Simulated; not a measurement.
Removal energies from the einsteinium ion Es7+, [Rn] 5f6, by Delta-SCF beside the eigenvalue of the level emptied. All-electron calculation, scalar-relativistic Kohn-Sham, BLYP, spin-polarised, spherical densities, finite nucleus; Fermi nuclear charge, rms radius of each element as measured or else 0.836 A^(1/3) + 0.57 fm. Program: a radial shooting solver on a logarithmic mesh with Libxc functionals. Open shells are filled with parallel spins first.

removed from         final configuration  Delta-SCF (eV)  -eigenvalue (eV)
5f                              [Rn] 5f5          118.29            108.06
6p                          [Hg] 5f6 6p5          120.02            112.67
6s            [Xe] 4f14 5d10 5f6 6s1 6p6          160.97            152.55
5d             [Xe] 4f14 5d9 5f6 6s2 6p6          248.35            236.92

Run times: 5 timed runs behind this took 0.24 to 0.25 s of wall time each (median 0.24 s), on one thread (processor not recorded).
